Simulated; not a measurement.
Someone proposes this structure and relaxes it. RhC, multiplicity 4.

```xyz
2

Rh    -0.0216    -0.0099    -1.1009
C      0.0216     0.0099     1.1009
```
Charge 0, spin multiplicity 4.

Q: Describe the outcome of relaxing it with PBE0/def2-TZVP with def2 ECPs, unrestricted.

A: After 6 energy evaluations the energy has fallen by 35.6 kcal/mol and the intended bonds are there. The end point (C∞v): minimum.

Final geometry:
```xyz
2

Rh    -0.0168    -0.0077    -0.8557
C      0.0168     0.0077     0.8557
```

At this level the state lies 38.6 kcal/mol above the end found at multiplicity 2. At the end point <S²> = 3.76. Spin–orbit coupling is left out, which matters for heavy atoms. Bonds are judged by distance (1.2 times the sum of covalent radii, 1.32 for bridging hydrogen, 1.5 where pieces are held stiffly; atoms across a flat four-ring of two O, N, S or halogen bridges, and doubly bridged s-block atoms, are not joined).
